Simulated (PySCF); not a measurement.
One of the candidates below gave these computed data.

All candidates are C9H8O2.

* 13C NMR: chemical shifts (computed TMS as zero) by class: 207.0 (1 C), 188.7 (1 C), 154.2 (1 C), 153.8 (1 C), 145.1 (1 C), 143.0 (1 C), 141.2 (1 C), 139.4 (1 C), 29.3 (1 C) ppm [GIAO PBE0/pcSseg-1]
* NMR, other nuclei: isotropic shieldings of nuclei other than C and H, by class: -340 (1 O), -300 (1 O) ppm [GIAO PBE0/pcSseg-1]
* Rotational structure: rotational constants A, B, C: 1.931, 0.939, 0.671 GHz [GFN2-xTB]
* Dipole: 4.78 D [PBE0/pcSseg-1]
* 1H NMR: chemical shifts (computed TMS as zero) by class: 8.18 (1 H), 7.45 (1 H), 7.42 (1 H), 7.41 (1 H), 7.37 (1 H), 2.79 (3 H) ppm [GIAO PBE0/pcSseg-1]

Gas-phase values; electronic properties from PySCF, density fitting. Levels stand in brackets. Isolated species at its GFN2-xTB geometry (one conformer only). NMR classes are plain means over equivalent atoms (diastereotopic ones count apart unless rotation or inversion swaps them), as if these changed places fast.

Problem. Which candidate is it?
A. `CC(=O)c1cccccc1=O`
B. `OCc1ccc2occc2c1`
C. `C=C1C=CC=C(C(=O)O)C=C1`
D. `O=COC1=C/C=C\C=C/C=C\1`
E. `C1=COC(c2ccco2)=CC1`

Solution. A. It is `CC(=O)c1cccccc1=O`. Numbering: `[CH3:1][C:2](=[O:3])[c:4]1[cH:5][cH:6][cH:7][cH:8][cH:9][c:10]1=[O:11]`. Its formula, C9H8O2, gives 6 degrees of unsaturation: 1 ring and 5 π bonds in the structure found (Kekulé form). 9 carbons fall into 9 classes; from least to most shielded: ketone carbonyl carbon [C2] (207.0 ppm), ring carbonyl carbon [C10] (188.7 ppm), unsaturated ring CH carbon [C9] (154.2 ppm), unsaturated ring carbon [C4] (153.8 ppm), unsaturated ring CH carbon [C7] (145.1 ppm), unsaturated ring CH carbon [C5] (143.0 ppm), unsaturated ring CH carbon [C6] (141.2 ppm), unsaturated ring CH carbon [C8] (139.4 ppm), methyl carbon next to a carbonyl [C1] (29.3 ppm). Hydrogen classes from least to most shielded: 1 H on an unsaturated ring CH carbon, C5 (8.18 ppm), 1 H on an unsaturated ring CH carbon, C6 (7.45 ppm), 1 H on an unsaturated ring CH carbon, C9 (7.42 ppm), 1 H on an unsaturated ring CH carbon, C8 (7.41 ppm), 1 H on an unsaturated ring CH carbon, C7 (7.37 ppm), 3 H on a methyl carbon next to a carbonyl, C1 (2.79 ppm, a mean of values up to 2.3 ppm apart in this geometry). The other shieldings belong to: -340 ppm, ketone oxygen [O3]; -300 ppm, carbonyl oxygen [O11]. The optimised geometry has point group C1 and is an asymmetric top.

The others, at the same levels:
- `C1=COC(c2ccco2)=CC1` fails: its computed 13C shifts are 155.5 (1 C), 149.7 (1 C), 148.2 (1 C), 146.9 (1 C), 118.2 (1 C), 113.9 (1 C), 105.9 (1 C), 101.8 (1 C), 25.1 (1 C) ppm, 1H shifts are 7.47 (1 H), 6.74 (1 H), 6.66 (1 H), 6.59 (1 H), 5.59 (1 H), 4.87 (1 H), 3.18 (2 H) ppm and rotational constant A is 3.400 GHz (against 1.931 GHz).
- `C=C1C=CC=C(C(=O)O)C=C1` fails: its computed 13C shifts are 170.9 (1 C), 156.9 (1 C), 154.0 (1 C), 147.7 (1 C), 145.6 (1 C), 135.7 (1 C), 133.2 (1 C), 131.5 (1 C), 119.6 (1 C) ppm, 1H shifts are 6.98 (1 H), 6.46 (1 H), 6.30 (1 H), 6.06 (1 H), 5.87 (1 H), 5.60 (1 H), 4.72 (1 H), 4.67 (1 H) ppm and rotational constant A is 2.669 GHz (against 1.931 GHz).
- `OCc1ccc2occc2c1` fails: its computed 13C shifts are 160.6 (1 C), 151.6 (1 C), 142.6 (1 C), 135.2 (1 C), 128.9 (1 C), 128.8 (1 C), 116.3 (1 C), 113.5 (1 C), 72.5 (1 C) ppm, 1H shifts are 8.29 (1 H), 7.79 (1 H), 7.73 (1 H), 7.48 (1 H), 7.10 (1 H), 4.95 (2 H), 0.34 (1 H) ppm and rotational constant A is 2.960 GHz (against 1.931 GHz).
- `O=COC1=C/C=C\C=C/C=C\1` fails: its computed 13C shifts are 163.2 (1 C), 154.3 (1 C), 144.9 (1 C), 142.6 (1 C), 139.8 (1 C), 139.5 (1 C), 139.2 (1 C), 137.0 (1 C), 128.3 (1 C) ppm, 1H shifts are 8.21 (1 H), 7.59 (1 H), 6.37 (1 H), 6.37 (1 H), 6.25 (1 H), 6.17 (1 H), 6.11 (1 H), 6.05 (1 H) ppm and rotational constant A is 2.037 GHz (against 1.931 GHz).

Each candidate is one conformer, not necessarily the lowest. The conformers computed, where there is a choice (atom-mapped SMILES and torsion angles):
- `[CH3:1][C:2](=[O:3])[c:4]1[cH:5][cH:6][cH:7][cH:8][cH:9][c:10]1=[O:11]`: C1–C2–C4–C5 151°
- `[CH:1]1=[CH:2][O:3][C:4]([c:5]2[cH:6][cH:7][cH:8][o:9]2)=[CH:10][CH2:11]1`: O3–C4–C5–C6 0°
- `[CH2:1]=[C:2]1[CH:3]=[CH:4][CH:5]=[C:6]([C:7](=[O:8])[OH:9])[CH:10]=[CH:11]1`: C5–C6–C7–O8 -179°, H–O9–C7–C6 180°
- `[OH:1][CH2:2][c:3]1[cH:4][cH:5][c:6]2[o:7][cH:8][cH:9][c:10]2[cH:11]1`: O1–C2–C3–C4 102°, H–O1–C2–C3 -55°
- `[O:1]=[CH:2][O:3][C:4]1=[CH:5]/[CH:6]=[CH:7]\[CH:8]=[CH:9]/[CH:10]=[CH:11]\1`: O1–C2–O3–C4 0°, C2–O3–C4–C5 16°

Cost: 5 timed runs behind this (PBE0/pcSseg-1 NMR shielding; inputs of 19 atoms) took 35 s to 3.8 min of wall time each (median 51 s), on one thread of Arm Neoverse V1 or Intel Xeon at 2.5 GHz (where recorded). Some hosts were shared with other jobs, which can slow a run.
